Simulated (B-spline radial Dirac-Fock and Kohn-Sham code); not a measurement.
**How the binding energies of No⁷²⁺ add up**

System: nobelium as No⁷²⁺, [Ar] 3d10 4s2; nuclear rms radius 5.8989 fm (A = 259).

The computed values come from a radial B-spline solver: Dirac-Fock ΔSCF + Breit + QED. No correlation. Energies are counted from the vacuum level.

All terms are in eV, carry their sign (relaxation lowers the binding energy) and add up to the binding energy; ⟨r⟩ is the mean radius of the orbital in the initial state.

```
subshell  −ε (Koopmans)  relaxation    Breit      QED  binding energy  ⟨r⟩ (bohr)
      1s       155425.1      -65.35  -690.18  -372.50        154297.0       0.012
      2s        34390.0      -23.11   -92.38   -66.63         34207.9       0.048
   2p1/2        33447.8      -28.93  -152.53    -9.27         33257.0       0.038
   2p3/2        26921.3      -21.62   -74.47    -9.73         26815.5       0.050
      3s        12417.9       -4.01   -21.63   -16.25         12376.0       0.123
   3p1/2        11997.0       -5.07   -34.94    -2.88         11954.1       0.115
   3p3/2        10370.5       -3.43   -16.68    -3.03         10347.4       0.134
   3d3/2         9761.1       -5.09   -15.65     0.81          9741.1       0.114
   3d5/2         9450.1       -4.40   -10.85     0.09          9434.9       0.120
      4s         6122.8       -0.39    -7.67    -5.64          6109.1       0.244
```

For the deepest level, K (1s), the Breit terms make up -0.447 % of the binding energy, QED -0.241 % and orbital relaxation -0.042 %.

Going to the tabulated ground configuration of the next ion removes an electron from N1 (4s), computed at 6109.1 eV. NIST lists 6110 ± 70 eV as the ionisation energy of this species (theoretical), +0.88 eV from the computed value, within the stated uncertainty.
